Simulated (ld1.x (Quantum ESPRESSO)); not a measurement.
## PBE PAW dataset for hydrogen (H), scalar-relativistic all-electron reference.

- Element: hydrogen
- Generator: ld1.x (Quantum ESPRESSO) 7.5
- Type: PAW
- Functional: PBE
- Relativity: scalar-relativistic
- Frozen core: none
- Valence charge: 1
- Reference configuration: 1s1
- Partial waves: 1s (bound): rcut 0.95, rcutus 1.20 bohr; 1s channel at 0.4 Ry: rcut 0.95, rcutus 1.20 bohr; 2p channel at 0.05 Ry: rcut 1.05, rcutus 1.15 bohr; 2p channel at 0.55 Ry: rcut 1.05, rcutus 1.15 bohr
- Local potential: all-electron potential smoothed inside 0.90 bohr (lloc = -2)
- Core correction: none
- Augmentation charge: PSQ, radius 0.75 bohr

All-electron outer shells of the reference configuration (PBE, scalar-relativistic, ld1.x):

```csv
shell,level (eV),outermost node (bohr),outermost maximum (bohr)
1s,-6.49,–,1.03
```

**Question.** Does the generator finish with these settings?

**Answer.** Yes, a potential is produced and its reference levels are reproduced.

**Question.** Estimate the cutoffs (Ry, on a coarse ladder) from which the occupation-weighted sum of valence levels, in a spherical-Bessel basis at the reference potential, stays within 10 and 1 mRy of its value at 400 Ry.

**Answer.** 15 Ry and 30 Ry.

**Question.** What does a ghost test show?

**Answer.** No extra level below or beside the all-electron valence levels (s, p, d, f tested).

**Question.** Is the overlap operator S = 1 + Σ q|β⟩⟨β| positive definite (Bessel basis up to 400 Ry)?

**Answer.** Yes: its lowest eigenvalue is 0.99 (s channel).

The run behind this took 0.36 s (wall time) on one thread (processor not recorded).
